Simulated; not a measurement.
Coupled-cluster diagnostics for Cu(CNMe)H (C2H4CuN).

Geometry of the singlet (PBE0-D4/def2-SVP):

```xyz
8

Cu    0.600    2.306    1.419
C     0.197    0.763    0.467
N    -0.051   -0.210   -0.126
C    -0.359   -1.376   -0.847
H    -1.431   -1.601   -0.757
H     0.219   -2.225   -0.453
H    -0.110   -1.237   -1.910
H     0.935    3.579    2.208
```

Correlated methods freeze 12 core orbitals.

(1) Estimate the CCSD(T) correlation energy, the shares of MP2 and (T), T1 and the reference's ⟨S²⟩ for: charge 0, singlet, own geometry in def2-TZVPP; and the rough time on 4 threads of Arm Neoverse V1 on a shared host.

## Answers

(1) 
| state | basis | correlation (eV) | MP2 share (%) | (T) share (%) | T1 | ⟨S²⟩ (pure) | wall time |
| --- | --- | --- | --- | --- | --- | --- | --- |
| charge 0, singlet, own geometry | def2-TZVPP | -28.878 | 101.0 | 4.9 | 0.025 | 0.00 (0.00) | 93 s |
Customary marks for T1 are 0.02 (closed shells), 0.045 (open shells) and about 0.05 (3d metals). T1 exceeds 0.02 in 1 of 1 rows and 0.045 in 0; the higher it lies, the less the single-reference result can be trusted.
